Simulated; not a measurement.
`O=C[SiH2][Zn][OH]` + `BS` → `BSC=O` + `[OH][Zn][SiH3]`  (substitution at a C–Si bond)

Isolated molecules relaxed with PBE0-D4/def2-TZVP; ΔE leaves out vibrations. CCSD(T)/CBS is the MP2 limit (def2-TZVPP, def2-QZVPP) plus CCSD(T) − MP2 in def2-TZVPP, frozen cores. This one scheme is used for every species. DFT in def2-TZVPP. B3LYP here is the variant with VWN-RPA as its local correlation; programs differ in this. Scalar relativity is left out up to krypton. One conformer a species, not always the lowest.

| level | ΔE (kJ/mol) | difference from CCSD(T)/CBS |
| --- | --- | --- |
| PBE-D4 | -24.5 | -11.4 |
| PBE0-D4 | -19.8 | -6.7 |
| B3LYP-D4 | -17.2 | -4.1 |
| ωB97X-V | -13.4 | -0.3 |
| ωB97M-V | -12.4 | 0.7 |
| B2PLYP | -17.4 | -4.3 |
| r2SCAN | -25.6 | -12.5 |
| PBE0 | -20.3 | -7.2 |
| MP2/def2-TZVPP | -17.9 | -4.8 |
| SCS-MP2/def2-TZVPP | -13.8 | -0.7 |
| CCSD(T)/def2-TZVPP | -12.1 | 1.0 |
| HF/def2-QZVPP | -5.3 | 7.8 |
| SCS-MP2/def2-QZVPP | -14.3 | -1.2 |
| HF/CBS(def2) | -5.4 | 7.7 |
| MP2/CBS(def2) | -18.9 | -5.8 |
| CCSD/CBS(def2) | -9.5 | 3.6 |
| CCSD(T)/CBS | -13.1 | 0 |

Largest T1 diagnostic among the species: 0.018.

From PBE to PBE0 (25 % exact exchange), in def2-TZVPP and without D4, ΔE moves by +4.6 kJ/mol. In def2-TZVPP, CCSD(T) changes the Hartree–Fock value by −7.0 kJ/mol (the triples alone add −3.6 kJ/mol) and MP2 by −12.8 kJ/mol.

Wall-clock times of runs on species here (5 to 9 atoms): PBE-D4/def2-TZVPP single point (4 runs), 0.66 to 3.3 s each on 2 to 4 threads; B97M-V/def2-TZVPP single point (3 runs), 1.9 to 12 s each on 2 threads; MP2/def2-QZVPP single point, 14 s on 2 threads; PBE0-D4/def2-TZVP vibrational analysis (3 runs), 8 s to 2.5 min each on 2 threads. They ran on various AMD EPYC and Arm Neoverse processors. The hosts were shared, and the program was a development build.
